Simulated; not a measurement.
Reactions of C2H8SeSi, SMILES `CC[Se][SiH3]`.

Computed with an electronic-structure code on PBE0-D4/def2-TZVP structures; ΔE is electronic, products minus reactants. CCSD(T)/CBS adds triple-zeta CCSD(T) − MP2 to the extrapolated MP2 energy (def2 sets, frozen cores). This one scheme is used for every species, atoms too. DFT in def2-TZVPP. No spin–orbit coupling; open shells (•) take unrestricted orbitals. Spin–orbit coupling would lower the free atoms: a little for C, Si; clearly for Se. Bonds to Se are less sure, by a few kJ/mol each and by 10 to 20 or more in all where they break to atoms, as the def2 sets lack core-valence functions. Scalar relativity is left out up to krypton. One conformer a species, not always the lowest.

```
                                                       reaction  PBE-D4 (eV)  MP2/CBS(def2) (eV)  ωB97M-V (eV)  CCSD/CBS(def2) (eV)  CCSD(T)/CBS(def2) (eV)
                    `CC[Se][SiH3]` + `C=N` → `CC[Se]C=N` + SiH₄         0.57                0.73          0.72                 0.78                    0.74
             `CC[Se][SiH3]` → `C[Se][SiH3]` + `[CH2]` (triplet)         4.59                4.69          4.54                 4.43                    4.55
       `CC[Se][SiH3]` + `NC(=O)S` → `O=C(S)N[SiH3]` + `CC[SeH]`         0.17                0.09          0.05                 0.05                    0.06
                     `CC[Se][SiH3]` + H₂ → `[SiH3][SeH]` + `CC`        -0.62               -0.55         -0.69                -0.70                   -0.64
      `CC[Se][SiH3]` + `CC(=N)O` → `C/N=C(\C)O` + `C[Se][SiH3]`         0.32                0.39          0.35                 0.39                    0.38
`CC[Se][SiH3]` + `CO[SiH2]Cl` → `CO[SiH]([SiH3])Cl` + `CC[SeH]`         0.52                0.77          0.66                 0.67                    0.66
                       `CC[Se][SiH3]` → 2 C• + 8 H• + Se• + Si•        42.65               42.57         42.34                41.98                   42.47
       `CC[Se][SiH3]` + `OB(S)Cl` → `[SiH3]OB(S)Cl` + `CC[SeH]`        -0.10               -0.22         -0.25                -0.27                   -0.24
    `CC[Se][SiH3]` + `C=CC(C)=O` → `C=C[Se]CC` + `CC(=O)[SiH3]`         1.06                1.18          1.15                 1.20                    1.16
         `CC[Se][SiH3]` + `OC(O)F` → `CCOC(O)F` + `[SiH3][SeH]`         0.32                0.45          0.27                 0.33                    0.35
```

Largest T1 diagnostic: 0.015, for `NC(=O)S`.

Wall-clock times of runs on species here (2 to 13 atoms): PBE-D4/def2-TZVPP single point (23 runs), 0.1 to 5.5 s each on 2 to 4 threads, plus one NVIDIA H100 GPU for 2 of the runs; B97M-V/def2-TZVPP single point (19 runs), 0.15 to 22 s each on 2 to 4 threads; PBE0-D4/def2-TZVP relaxation (23 runs), 0.15 to 55 s each on 2 to 4 threads, plus one NVIDIA H100 GPU for 2 of the runs; PBE0-D4/def2-TZVP vibrational analysis (19 runs), 0.15 s to 4 min each on 2 to 4 threads. They ran on various AMD EPYC, Arm Neoverse and Intel Xeon processors (where recorded). Some hosts and some GPUs were shared, so the times are rough. The program was a development build.
